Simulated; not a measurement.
Isoelectronic series with 45 electrons, all held in the configuration [Kr] 4d9, which need not be the ground one along the series. Method: Dirac Kohn-Sham, PBE, spin-unpolarised, spherical densities, point nucleus; open shells fill j = l - 1/2 first; computed with a radial shooting solver on a logarithmic mesh with Libxc functionals. Total energies (hartree) and orbital eigenvalues (eV) (* marks an orbital that is empty in some or all of the ions):

ion    E (hartree)     5p3/2*     5p1/2*     5s1/2*      4d5/2      4d3/2      4p3/2      4p1/2
Np48+  -27328.7585  -1730.695  -1853.320  -1928.671  -2713.146  -2772.727  -3016.133  -3314.330
Pu49+  -28055.5273  -1795.686  -1926.403  -2003.644  -2812.555  -2875.579  -3123.463  -3440.321
Am50+  -28795.6321  -1861.879  -2001.136  -2080.296  -2913.702  -2980.318  -3232.699  -3569.223
Cm51+  -29549.3635  -1929.278  -2077.545  -2158.655  -3016.588  -3086.949  -3343.843  -3701.092
Bk52+  -30317.0294  -1997.886  -2155.658  -2238.748  -3121.213  -3195.476  -3456.904  -3835.989
Cf53+  -31098.9563  -2067.706  -2235.503  -2320.608  -3227.578  -3305.905  -3571.885  -3973.978
Es54+  -31895.4908  -2138.741  -2317.111  -2404.266  -3335.685  -3418.242  -3688.792  -4115.128
Fm55+  -32707.0018  -2210.994  -2400.516  -2489.755  -3445.532  -3532.492  -3807.632  -4259.510
Md56+  -33533.8821  -2284.470  -2485.750  -2577.113  -3557.122  -3648.659  -3928.409  -4407.200
No57+  -34376.5512  -2359.170  -2572.850  -2666.377  -3670.455  -3766.751  -4051.130  -4558.279
Lr58+  -35235.4572  -2435.099  -2661.855  -2757.588  -3785.531  -3886.772  -4175.801  -4712.835
Rf59+  -36111.0804  -2512.259  -2752.806  -2850.789  -3902.351  -4008.728  -4302.426  -4870.959
Db60+  -37003.9364  -2590.655  -2845.748  -2946.027  -4020.914  -4132.625  -4431.012  -5032.750
Sg61+  -37914.5798  -2670.289  -2940.726  -3043.351  -4141.223  -4258.468  -4561.565  -5198.313
Bh62+  -38843.6085  -2751.165  -3037.792  -3142.814  -4263.276  -4386.262  -4694.090  -5367.762
Hs63+  -39791.6692  -2833.287  -3136.998  -3244.473  -4387.075  -4516.013  -4828.593  -5541.218
Mt64+  -40759.4624  -2916.657  -3238.403  -3348.389  -4512.618  -4647.727  -4965.079  -5718.813
Ds65+  -41747.7497  -3001.279  -3342.068  -3454.628  -4639.906  -4781.409  -5103.554  -5900.688
Rg66+  -42757.3617  -3087.156  -3448.062  -3563.260  -4768.939  -4917.064  -5244.023  -6086.998
Cn67+  -43789.2066  -3174.292  -3556.458  -3674.365  -4899.715  -5054.697  -5386.490  -6277.909
Fl69+  -45923.6855  -3352.351  -3780.777  -3904.333  -5166.497  -5335.916  -5677.439  -6674.283
Mc70+  -47028.6345  -3443.280  -3896.882  -4023.390  -5302.499  -5479.512  -5825.930  -6880.164

Run times: 22 timed runs behind this took 0.15 to 5.5 s of wall time each (median 0.16 s), on one thread of Arm Neoverse N1. The hosts were shared with other jobs.
